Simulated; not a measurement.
Consider the substitution at a C–Si bond: `C[SiH](N)[GeH3]` + `BNCO` → `BNCOC` + `N[SiH2][GeH3]`.

Isolated molecules relaxed with PBE0-D4/def2-TZVP; ΔE leaves out vibrations. CBS: MP2 limit from def2 TZ/QZ plus the TZ coupled-cluster correction, frozen cores. For Ge outer-core shells are correlated without core-valence functions, which leaves a few kJ/mol of doubt a bond. Scalar relativity is left out up to krypton. One conformer a species, not always the lowest.

| level | ΔE (kJ/mol) |
| --- | --- |
| MP2/def2-QZVPP | 99.6 |
| HF/CBS(def2) | 76.2 |

(1) What does CCSD(T)/CBS give? (Estimate.)

Largest T1 diagnostic among the species: 0.012.

Results:

(1) The calculation gave: +95.5 kJ/mol. The listed levels differ from it by 4.1, -19.3 kJ/mol.

The D4 term adds +3.4 kJ/mol with B3LYP and +1.9 kJ/mol with PBE0; it sums over pairs of atoms, weighted by their polarisabilities, and B3LYP, whose exchange is more repulsive, gets the larger term. In def2-TZVPP, CCSD(T) changes the Hartree–Fock value by +15.0 kJ/mol (the triples alone add +1.5 kJ/mol) and MP2 changes it by +20.9 kJ/mol.

CCSD(T)/CBS has its own doubt, a few kJ/mol and more with outer-core shells, so smaller differences from it don't rank the levels.

B3LYP here is the variant with VWN-RPA as its local correlation; programs differ in this.

Wall times of runs on species here (10 to 13 atoms): PBE0-D4/def2-TZVPP single point (4 runs), 2.9 to 4 s each; MP2/def2-QZVPP single point (4 runs), 21 to 36 s each; PBE0-D4/def2-TZVP vibrational analysis (3 runs), 1.9 to 2.9 min each; CCSD(T)/def2-TZVPP single point (4 runs), 78 s to 4 min each. They ran on 2 to 4 threads of AMD EPYC 7B13 or Arm Neoverse V1. The hosts were shared, and the program was a development build.
